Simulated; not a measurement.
# Cost against result

Saddle point of C2H9NZn, singlet (C₂H₆Zn ([CH3][Zn][CH3]) + NH₃ → CH₅NZn ([CH3][Zn][NH2]) + CH₄; bonds formed: Zn1–N5, C2–H4; bonds broken: Zn1–C2, H4–N5), PBE0-D4/def2-TZVP structure:

```
13
angstrom
Zn -0.3961 0.1804 -0.3096
C 1.2458 -0.7414 0.9622
C -1.7842 -0.7408 -1.3207
H 1.0583 0.6774 0.7743
N 0.5544 1.8157 0.3536
H 0.5602 -1.3490 1.5644
H 1.6485 -1.3777 0.1659
H 2.0925 -0.5062 1.6176
H -2.7238 -0.7421 -0.7620
H -1.5044 -1.7789 -1.5114
H -1.9670 -0.2502 -2.2793
H 1.1029 2.3826 -0.2815
H 0.1127 2.4299 1.0266
```

Barriers are electronic and count from the start structure reached by relaxing down the imaginary mode.

Basis: as named in each row; cores frozen in the correlated methods. The 3s and 3p shells of Cu and Zn are frozen; filled d shells are correlated. B3LYP uses VWN-RPA correlation. Extrapolation: Hartree–Fock as exp(−7.88 √X), correlation as X^−2.97.

Times are rough, for one single point on 8 threads of a shared host (Arm Neoverse V1).

The estimate by CCSD(T) at an estimated basis limit (MP2 extrapolated from triple and quadruple zeta, plus CCSD(T) − MP2 in triple zeta) is 36.46 kcal/mol.

```csv
method,basis,time (s),barrier (kcal/mol),method less estimate
HF,STO-3G,under 1,56.40,19.93
SPW92,def2-SVP,under 1,24.46,-12.00
PBE-D4,def2-SVP,under 1,29.58,-6.88
B3LYP-D4,6-31G,under 1,31.98,-4.48
PBE0-D4,def2-SVP,under 1,32.67,-3.80
SPW92,def2-TZVPP,1,26.56,-9.91
PBE-D4,def2-TZVPP,2,31.43,-5.04
BLYP-D4,def2-TZVPP,2,34.28,-2.19
B3LYP-D4,def2-TZVPP,2,35.93,-0.54
BHLYP-D4,def2-TZVPP,2,38.78,2.32
PBE0-D4,def2-TZVPP,2,33.81,-2.66
CAM-B3LYP-D4,def2-TZVPP,2,36.54,0.08
wB97M-V,def2-SVP,3,35.25,-1.22
r2SCAN0-D4,def2-TZVPP,3,34.68,-1.78
r2SCAN-D4,def2-TZVPP,3,33.00,-3.46
PBE-D4,STO-3G,4,33.57,-2.89
B2PLYP,def2-TZVPP,4,36.49,0.02
PBE-QIDH,def2-TZVPP,4,35.54,-0.92
RPA on PBE,def2-TZVPP,4,36.69,0.23
CCSD(T),def2-SVP,6,38.04,1.58
wB97X-V,def2-TZVPP,6,36.82,0.35
wB97M-V,def2-TZVPP,6,36.74,0.28
B97M-V,def2-TZVPP,7,36.49,0.03
MP2,def2-QZVPP,18,35.94,-0.52
CCSD(T),def2-TZVPP,190,36.67,0.20
```

All methods are single points on the PBE0-D4 structures.

No T1 diagnostic of these runs exceeds 0.014.

The step is the kind of exchange with an N–H group that builds nitride films in atomic layer and chemical vapour deposition.

Labels in which every atom is bracketed show which atoms are joined, not bond orders.
